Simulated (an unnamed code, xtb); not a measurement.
One start, two levels: H9NSi3 (intended: SMILES N[SiH2][SiH2][SiH3]), all coordinates scaled by 1.20.

```xyz
13

N     -0.5467     2.6346    -1.9175
Si    -0.9044     0.6828    -1.0993
Si     1.0778     0.0452     0.5852
Si     0.6109    -2.3886     1.6013
H     -1.5265     2.9023    -2.6516
H     -0.5830     3.4404    -0.9583
H     -2.4375     0.6791    -0.2260
H     -0.9655    -0.5027    -2.4046
H      2.6118     0.0375    -0.2863
H      1.1423     1.2288     1.8919
H      1.9103    -2.8205     2.7140
H     -0.9285    -2.3744     2.4634
H      0.5389    -3.5644     0.2878
```
Charge 0, spin multiplicity 1.

With GFN2-xTB in xtb the first stationary point (very flat minimum (lowest mode 8i cm⁻¹; its symmetry is not resolved)) lies 145.1 kcal/mol below the start; the intended bonds are there; point group C1.

Question: What does PBE0/def2-TZVP, restricted (unnamed code) give from the same start?

Answer: The same connectivity: the first stationary point (minimum) lies 156.3 kcal/mol below the start; the intended bonds are there; point group C1.
Bond lengths (Å): N1–Si2 1.724, N1–H5 1.008, N1–H6 1.007, Si2–Si3 2.343, Si2–H7 1.497, Si2–H8 1.488, Si3–Si4 2.342, Si3–H9 1.490, Si3–H10 1.493, Si4–H11 1.488, Si4–H12 1.488, Si4–H13 1.488; angles (°): Si2–N1–H5 119.6, Si2–N1–H6 119.8, H5–N1–H6 110.8, N1–Si2–Si3 109.7, N1–Si2–H7 115.5, N1–Si2–H8 107.4, Si3–Si2–H7 107.4, Si3–Si2–H8 110.2, H7–Si2–H8 106.4, Si2–Si3–Si4 111.3, Si2–Si3–H9 110.6, Si2–Si3–H10 109.5, Si4–Si3–H9 109.3, Si4–Si3–H10 108.4 (the first ones only).  Bonds are judged by distance (1.2 times the sum of covalent radii, 1.32 for bridging hydrogen, 1.5 where pieces are held stiffly; atoms across a flat four-ring of two O, N, S or halogen bridges, and doubly bridged s-block atoms, are not joined).
